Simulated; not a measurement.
C4H4CuF3N2⁻, that is Cu(IH)(CF3) with one electron more. Total charge -1; doublet. Geometry PBE-D4/def2-SVP, that of the neutral singlet; atoms count from 1.

Cartesian coordinates in Å:
```
Cu -0.463 -1.304 -0.509
C 0.130 0.367 0.138
N -0.553 1.549 0.213
C 0.204 2.577 0.751
C 1.430 2.032 1.035
N 1.351 0.702 0.654
H -1.520 1.636 -0.101
H -0.176 3.594 0.888
H 2.330 2.479 1.468
H 2.107 0.022 0.738
C -1.077 -3.037 -1.175
F -0.968 -3.190 -2.544
F -2.404 -3.308 -0.902
F -0.390 -4.117 -0.652
```

The highest occupied level of the charge -1 doublet lies above zero (up to 3.14 eV). By energy differences it is unbound by 1.20 eV (vertical, against the charge 0 singlet, at PBE0-D4/def2-SVP) and held by the finite basis.

Q: Estimate the Mulliken populations from the PBE0/def2-SVP orbitals of the program.

A: 
| atom | charge (e) | spin (α − β) | d electrons |
| --- | --- | --- | --- |
| Cu1 | -0.13 | 0.09 | 9.62 |
| C2 | -0.23 | 0.70 | – |
| N3 | -0.19 | 0.12 | – |
| C4 | -0.01 | -0.01 | – |
| C5 | -0.01 | -0.01 | – |
| N6 | -0.19 | 0.12 | – |
| H7 | 0.12 | -0.01 | – |
| H8 | -0.02 | 0.00 | – |
| H9 | -0.02 | 0.00 | – |
| H10 | 0.12 | -0.01 | – |
| C11 | 0.41 | 0.00 | – |
| F12 | -0.28 | 0.00 | – |
| F13 | -0.28 | 0.00 | – |
| F14 | -0.28 | 0.00 | – |
Mulliken values depend strongly on the basis.

Q: Where does the spin sit?

A: Summed by element: Cu 0.09, C 0.68, N 0.24, H -0.02, F 0.00, of 1 unpaired in all. Largest on single atoms: C2 0.70, N3 0.12, N6 0.12.

Q: And the Mayer bond orders between heavy atoms (over 0.3)?

A: Cu1–C2 1.06 (1.89 Å); Cu1–C11 0.90 (1.95 Å); C2–N3 1.03 (1.37 Å); C2–N6 1.03 (1.37 Å); N3–C4 1.14 (1.39 Å); C4–C5 1.62 (1.37 Å); C5–N6 1.14 (1.39 Å); C11–F12 0.99 (1.38 Å); C11–F13 0.99 (1.38 Å); C11–F14 0.99 (1.38 Å).
